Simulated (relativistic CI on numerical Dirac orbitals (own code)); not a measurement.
Calculated at this level of theory: Dirac-Coulomb-Breit CI, separate exchange-only KLI orbitals for each configuration, QED by a radiative potential, unscaled Slater integrals (own radial code, finite nucleus).

CI space (outside the closed core [Ar] 3d10): 4s2 4p6 4d8, 4s2 4p6 4d7 4f, 4s2 4p5 4d9, 4s2 4p5 4d8 4f, 4s 4p6 4d9, 4s 4p6 4d8 4f, 4s2 4p6 4d7 5s, 4s2 4p6 4d6 4f 5s, 4s2 4p6 4d7 5p, 4s2 4p5 4d8 5s, 4s2 4p6 4d7 5f, 4s2 4p6 4d6 5s 5p, 4p6 4d9 4f, 4s2 4p6 4d7 6p, 4s 4p6 4d8 5p, 4p6 4d9 5p, 4p6 4d10, 4p5 4d10 4f, 4p6 4d9 5s, 4p5 4d10 5s, 4p5 4d9 4f 5s. Double excitations out of closed p, d and f shells are left out; levels of such configurations are missing from the list, as are those of other unlisted configurations, and high levels can miss mixing partners.

At this charge energies of transitions that change n are usually good to better than 1 %, and those within a shell (Δn = 0) to a few per cent.

Outline of the computed level scheme of Cn LXIX. Lowest level of each configuration: 4s2 4p6 4d8 3F_4 at 0.000 eV; 4s2 4p6 4d7 4f 3G°_4 at 374.365 eV; 4s2 4p5 4d9 3F°_4 at 492.833 eV.

Some strong electric-dipole decays among the lowest 45 levels: 4s2 4p6 4d7 4f 3G°_5 → 4s2 4p6 4d8 3F_4 (1.7e+12 s⁻¹); 4s2 4p6 4d7 4f 3F°_3 → 4s2 4p6 4d8 1D_2 (1.6e+12 s⁻¹); 4s2 4p6 4d7 4f 3D°_1 → 4s2 4p6 4d8 1S_0 (9.9e+11 s⁻¹); 4s2 4p5 4d9 1D°_2 → 4s2 4p6 4d8 1D_2 (9.8e+11 s⁻¹); 4s2 4p6 4d7 4f 3F°_4 → 4s2 4p6 4d8 3F_4 (7.8e+11 s⁻¹); 4s2 4p6 4d7 4f 3P°_1 → 4s2 4p6 4d8 1D_2 (6.2e+11 s⁻¹); 4s2 4p5 4d9 3F°_4 → 4s2 4p6 4d8 3F_4 (5.5e+11 s⁻¹); 4s2 4p6 4d7 4f 3D°_1 → 4s2 4p6 4d8 1D_2 (4.6e+11 s⁻¹).

LS names give the leading component of a level, which can be under half, so a name can repeat, a term be missing and a line seem to break the LS rules.

The run behind this needed 3.3 s of wall time on one thread of Arm Neoverse V1. The host was shared with other jobs.
